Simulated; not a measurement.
The numbers below are computed, except where a source is named.
The iron ion Fe2+, configuration [Ar] 3d6.

Level of theory: scalar-relativistic Kohn-Sham, PBE, spin-unpolarised, spherical densities, finite nucleus; Fermi nuclear charge, rms radius 3.7377 fm (a radial shooting solver on a logarithmic mesh with Libxc functionals).

Energy parts (eV):
part                      energy
total                 -34600.078
kinetic                35014.529
electron-nucleus      -82298.868
Hartree                14185.269
exchange-correlation   -1501.007

Orbitals (lengths in bohr, moments of r in powers of bohr; r(max) is where P^2 peaks; r(90%) holds 90 % of the orbital's charge):
orbital  occ.  eigenvalue (eV)  r(90%)  <1/r>   r(max)     <r^2>
1s          2        -7017.548   0.104  25.98  0.03827  0.004596
2s          2        -837.9196   0.414  5.559   0.2224   0.08412
2p          6        -716.6911   0.386  5.454   0.1798   0.06816
3s          2        -112.4710    1.22  1.745   0.7011    0.7598
3p          6         -78.5141    1.32  1.603   0.7139    0.8678
3d          6         -25.7172    1.87  1.236   0.7121     1.517

The highest occupied level is 3d at -25.717 eV. Summed over all electrons, <r^2> = 16.42 bohr^2, which gives a Langevin (diamagnetic) susceptibility term of -13 x 10^-6 cm^3/mol. The density falls to 0.001 e/bohr^3 at r = 3.06 bohr. The electron density at the nucleus is 1.52e+04 e/bohr^3 (large components only). For comparison, the ionisation energy in NIST's Atomic Spectra Database is 30.65 eV (measured). In exact Kohn-Sham theory the highest level is minus the ionisation energy, but local and semilocal functionals leave it too shallow, through self-interaction and a potential that decays too fast; potentials with the right tail come closer.

Beside tabulated values, note that spin-unpolarised runs miss the spin-polarisation part of the exchange energy of open shells.

Timing: the calculation behind this took 0.11 s of wall time on one thread (processor not recorded).
